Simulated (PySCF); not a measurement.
Results of a calculation; reference values are marked as such.
## SiGeH4NOF2

SiGeH4NOF2 is a small molecule (built as: Si site whose three back bonds go to OGeH3, F, F; end group NH), neutral, doublet. The structure, one conformer, was relaxed in the gas phase by PBE0-D3(BJ)/def2-SVP. No frequency run checks that it is a minimum.

SMILES: [NH][Si](F)(F)[O][GeH3]

| atom | x (Å) | y (Å) | z (Å) |
| --- | --- | --- | --- |
| Si1 | -1.176 | 0.417 | 0.055 |
| O2 | 0.335 | 0.243 | -0.497 |
| Ge3 | 1.866 | -0.365 | 0.221 |
| F4 | -1.236 | -0.037 | 1.598 |
| F5 | -1.615 | 1.965 | 0.043 |
| N6 | -2.273 | -0.576 | -0.854 |
| H7 | 2.876 | -0.326 | -0.930 |
| H8 | 1.613 | -1.794 | 0.724 |
| H9 | 2.252 | 0.581 | 1.366 |
| H10 | -2.601 | -0.135 | -1.722 |

EPR values by unrestricted B3LYP, IGLO-III on F N O Si, def2-TZVP-core on Ge, pcH-1 on H (-core: s and p functions uncontracted, three tight s functions added).

Q: Predict g and the largest hyperfine couplings. Where does the spin sit?

A: g = 2.0025, 2.0036, 2.0093. The spin sits on N6 (101 %, bonded to 1 Si + 1 H) by Mulliken populations.
```json
{"atom": "N6", "isotope": "14N", "isotropic (MHz)": "26.6", "dipolar, principal values (MHz)": "-41.6, -41.2, 82.8"}
{"atom": "H10", "isotope": "1H", "isotropic (MHz)": "-58.1", "dipolar, principal values (MHz)": "-51.2, -8.4, 59.6"}
{"atom": "Si1", "isotope": "29Si", "isotropic (MHz)": "48.1", "dipolar, principal values (MHz)": "-2.6, 0.4, 2.2"}
{"atom": "F5", "isotope": "19F", "isotropic (MHz)": "-0.3", "dipolar, principal values (MHz)": "-19.3, -18.0, 37.3"}
{"atom": "O2", "isotope": "17O", "isotropic (MHz)": "-13.6", "dipolar, principal values (MHz)": "-11.7, 5.7, 5.9"}
{"atom": "F4", "isotope": "19F", "isotropic (MHz)": "1.4", "dipolar, principal values (MHz)": "-12.7, -11.0, 23.7"}
```

Q: How do the isotropic couplings move with BHandHLYP?

A: N6 26.6 to 35.5 MHz, H10 -58.1 to -66.7 MHz, Si1 48.1 to 53.4 MHz, F5 -0.3 to 2.9 MHz.

Hyperfine couplings lack scalar relativity, which matters from Cu on.

The 2 runs behind this took 6.3 min in all, one thread each of Arm Neoverse V1 on a shared host, launched as `OMP_NUM_THREADS=1 python cluster_run.py task.json out`.
